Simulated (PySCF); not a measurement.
A species of formula C2H8SSi has this rotational fingerprint, computed with PBE0-D3(BJ)/def2-SVP geometry optimisation, gas phase (PySCF 2.14.0):

* Rotational constants: A = 14027, B = 1792, C = 1668 MHz
* Dipole components: |μa| = 1.57 D, |μb| = 0.64 D, |μc| = 0.82 D
* Inertial defect: -15.12 u·Å²
* κ: -0.98

Task: Which structure is it? (One computed conformer of each.)
A. `[SiH3:1][CH2:2][CH2:3][SH:4]` with Si1–C2–C3–S4 -176°, C2–C3–S4–H -63°
B. `[CH3:1][CH2:2][SiH2:3][SH:4]` with C1–C2–Si3–S4 179°, C2–Si3–S4–H 66°
C. `[CH3:1][SiH2:2][S:3][CH3:4]` with C1–Si2–S3–C4 178°

Result: B. It is CC[SiH2]S, a near-prolate asymmetric top. The candidates at the same level (rigid rotor, commonest isotopes):

```
   SMILES  A (MHz)  B (MHz)  C (MHz)  μa (D)  μb (D)  μc (D)  Δ (u·Å²)  point group                        rotor
CC[SiH2]S    14027     1792     1668    1.57    0.64    0.82    -15.12            –  near-prolate asymmetric top
[SiH3]CCS    20905     1430     1393    0.77    0.36    0.75    -14.80            –                            –
C[SiH2]SC    10539     2315     1990    0.16    0.90    0.03    -12.34      near Cs  near-prolate asymmetric top
```

`C[SiH2]SC` has B 29 % too high; `[SiH3]CCS` has A 49 % too high. No structure here is proved a minimum.

Run times: 3 timed runs behind this (PBE0-D3(BJ)/def2-SVP geometry optimisation; inputs of 12 atoms) took 9.8 to 53 s of wall time each, on one thread of various Arm Neoverse and Intel Xeon processors. The hosts were shared with other jobs, which can slow a run.
